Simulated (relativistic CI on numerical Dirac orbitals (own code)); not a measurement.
## Mt²¹⁺: q coefficients and field-shift factors

Computed by Dirac-Coulomb-Breit CI, KLI orbitals optimised for each configuration, derivatives by finite differences, unscaled Slater integrals, QED left out (own radial code, finite nucleus).

Configurations in the expansion (outside the closed core [Xe] 4f14 5d10): 5f8 6s2, 5f10, 5f9 6s. The list is cut by size and lacks configurations that can hold low levels.

With x = (α/α₀)² − 1 an excitation energy changes as ω = ω₀ + qx; K = 2q/ω₀ is the relative enhancement. Terms are leading LS components, so labels can repeat. The field-shift factor is F = δν/δ⟨r²⟩ for the transition from the lowest level.

Lowest level 5f8 6s2 7F_6.

| Level | ω₀ (cm⁻¹) | q (cm⁻¹) | K | F (GHz/fm²) |
| --- | --- | --- | --- | --- |
| 5f8 6s2 5D_4 | 7356.9 | -4884 | -1.33 | -2.87 |
| 5f8 6s2 5D_2 | 22329.0 | 976.8 | 0.0875 | 3.12 |
| 5f8 6s2 7F_5 | 27258.5 | 33600 | 2.47 | 28.4 |
| 5f8 6s2 7F_3 | 33481.1 | 32700 | 1.95 | 28.2 |
| 5f8 6s2 5D_0 | 36508.1 | 18660 | 1.02 | 15.9 |
| 5f8 6s2 7F_6 | 37299.3 | 18110 | 0.971 | 18.1 |
| 5f8 6s2 7F_1 | 41489.0 | 37110 | 1.79 | 31.9 |
| 5f8 6s2 3H_4 | 48683.0 | 22500 | 0.924 | 22.8 |
| 5f8 6s2 5L_10 | 53681.4 | 23840 | 0.888 | 25.3 |
| 5f8 6s2 3I_7 | 54476.6 | 22500 | 0.826 | 24.3 |
| 5f8 6s2 5H_5 | 59906.2 | 27070 | 0.904 | 27.7 |
| 5f8 6s2 3K_8 | 60879.8 | 24440 | 0.803 | 26.5 |
| 5f8 6s2 5G_3 | 63626.6 | 28410 | 0.893 | 29.3 |
| 5f8 6s2 5L_9 | 64023.2 | 26650 | 0.833 | 28.7 |
| 5f8 6s2 7F_4 | 65036.6 | 58820 | 1.81 | 51.3 |
| 5f8 6s2 3H_6 | 66731.2 | 26200 | 0.785 | 28.3 |
| 5f8 6s2 5G_5 | 67144.9 | 23120 | 0.689 | 25.4 |
| 5f8 6s2 7F_2 | 67415.0 | 37830 | 1.12 | 36.4 |
| 5f8 6s2 5G_2 | 70557.8 | 40290 | 1.14 | 38.5 |
| 5f8 6s2 3I_7 | 72934.2 | 24550 | 0.673 | 28.1 |
| 5f8 6s2 3H_6 | 77643.2 | 45120 | 1.16 | 43 |
| 5f8 6s2 5D_3 | 78180.8 | 29810 | 0.763 | 32 |
| 5f8 6s2 5F_4 | 78341.4 | 35480 | 0.906 | 35.2 |

At this charge energies of transitions that change n are usually good to better than 1 %, and those within a shell (Δn = 0) to a few per cent. Terms inside the open d or f shell come out 10 to 20 % too wide with unscaled integrals.
